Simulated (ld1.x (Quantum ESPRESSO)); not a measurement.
**PBE RRKJ dataset for Po, scalar-relativistic all-electron reference.**

ld1.x (Quantum ESPRESSO) 7.5 was run on this input:

```
&input
   title='Po', zed=84., rel=1, dft='PBE', iswitch=3,
   config='[Xe] 4f14 5d10 6s1 6p5',
   nld=2, rlderiv=1.95, eminld=-3.0, emaxld=5.0, deld=0.02
 /
 &inputp
   pseudotype=2, tm=.false., rho0=0.005, lloc=-2, rcloc=1.30,
   nlcc=.true.,
   file_pseudopw='Po.UPF', file_wfcaegen='ae.wfc', file_wfcncgen='nc.wfc', file_beta='beta', file_chi='chi'
 /
2
6S  1  0   1.00   0.00  1.50  1.50  0.0
6P  2  1   5.00   0.00  1.80  1.80  0.0
 &test
   configts(1)='6s1 6p5'
 /
```

Command:

```bash
ld1.x < Po.in > Po.out
```

Resulting log (shortened: banner, matrices, multipoles, cross overlaps and the repeated all-electron block are left out):

```
[... start of the log left out ...]
     s(5S/5S) =  1.000000  <r> =   0.8091  <r2> =    0.7327  r(max) =   0.7552
     s(5P/5P) =  1.000000  <r> =   0.9203  <r2> =    0.9533  r(max) =   0.8346
     s(4D/4D) =  1.000000  <r> =   0.4143  <r2> =    0.1979  r(max) =   0.3750
     s(4F/4F) =  1.000000  <r> =   0.4290  <r2> =    0.2190  r(max) =   0.3351
     s(5D/5D) =  1.000000  <r> =   1.1703  <r2> =    1.5773  r(max) =   0.9942
     s(6S/6S) =  1.000000  <r> =   2.0344  <r2> =    4.6705  r(max) =   1.7668
     s(6P/6P) =  1.000000  <r> =   2.7522  <r2> =    8.7129  r(max) =   2.2686

     ------------------------ End of All-electron run ------------------------

     --------------------- Generating NC pseudopotential ---------------------

      Generating local potential from pseudized AE potential:
      Matching radius rcloc =   1.3000
      Enforcing V''(0)=0 (lloc=-2)

      Local pseudo, rcloc= 1.309 Estimated cut-off energy=    18.61 Ry

      Computing core charge for nlcc:

       r > 1.68 : true rho core
       r < 1.68 : rho core = a sin(br)/r    a=   5.55  b=   1.61

      Integrated core pseudo-charge :   7.50
     Message from routine compute phi:
     negative determinant

      ld=   0.825965 f2ae  2.721545 faenor  0.188440
           0        1284        1283   98.907315164541899

 %%%%%%%%%%%%%%%%%%%%%%%%%%%%%%%%%%%%%%%%%%%%%%%%%%%%%%%%%%%%%%%%%%%%%%%%%%%%%%
     Error in routine compute_chi (1):
     n is too large
 %%%%%%%%%%%%%%%%%%%%%%%%%%%%%%%%%%%%%%%%%%%%%%%%%%%%%%%%%%%%%%%%%%%%%%%%%%%%%%

     stopping ...
```

The run stopped because the Bessel-function wave could not be built (negative determinant in compute_phi), and the routine for χ then failed on it.

The run took about 0.14 s on one core of a shared server CPU.
